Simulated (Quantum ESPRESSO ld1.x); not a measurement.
Species: At5+. Configuration: [Hg].

Method: Dirac Kohn-Sham, LDA (Slater exchange, VWN5 correlation), spin-unpolarised, spherical densities, point nucleus; computed with ld1.x of Quantum ESPRESSO 7.5.

Energy parts (hartree):
part                     energy
total                 -22910.33
kinetic                27053.68
electron-nucleus      -58153.44
Hartree                 8591.27
exchange-correlation    -401.83

Orbitals (lengths in bohr, moments of r in powers of bohr):
| orbital | occ. | eigenvalue (hartree) | <r> |
|---|---|---|---|
| 1s1/2 | 2 | -3518.43 | 0.01529 |
| 2s1/2 | 2 | -638.970 | 0.06359 |
| 2p1/2 | 2 | -614.626 | 0.05197 |
| 2p3/2 | 4 | -519.147 | 0.06127 |
| 3s1/2 | 2 | -157.406 | 0.1654 |
| 3p1/2 | 2 | -146.377 | 0.1560 |
| 3p3/2 | 4 | -124.856 | 0.1729 |
| 3d3/2 | 4 | -106.880 | 0.1498 |
| 3d5/2 | 6 | -102.352 | 0.1549 |
| 4s1/2 | 2 | -38.5974 | 0.3633 |
| 4p1/2 | 2 | -33.7632 | 0.3633 |
| 4p3/2 | 4 | -28.3783 | 0.3986 |
| 4d3/2 | 4 | -20.5382 | 0.4001 |
| 4d5/2 | 6 | -19.5341 | 0.4112 |
| 4f5/2 | 6 | -9.30526 | 0.4148 |
| 4f7/2 | 8 | -9.06625 | 0.4207 |
| 5s1/2 | 2 | -8.86073 | 0.7877 |
| 5p1/2 | 2 | -7.12609 | 0.8324 |
| 5p3/2 | 4 | -6.01481 | 0.9175 |
| 5d3/2 | 4 | -3.53803 | 1.085 |
| 5d5/2 | 6 | -3.38874 | 1.118 |
| 6s1/2 | 2 | -2.55124 | 1.772 |

The highest occupied level is 6s1/2 at -69.423 eV. The density falls to 0.001 e/bohr^3 at r = 3.11 bohr. Summed over all electrons, <r^2> = 34.34 bohr^2, which gives a Langevin (diamagnetic) susceptibility term of -27.2 x 10^-6 cm^3/mol.

The run behind this took 1.1 s of wall time on one thread (processor not recorded).
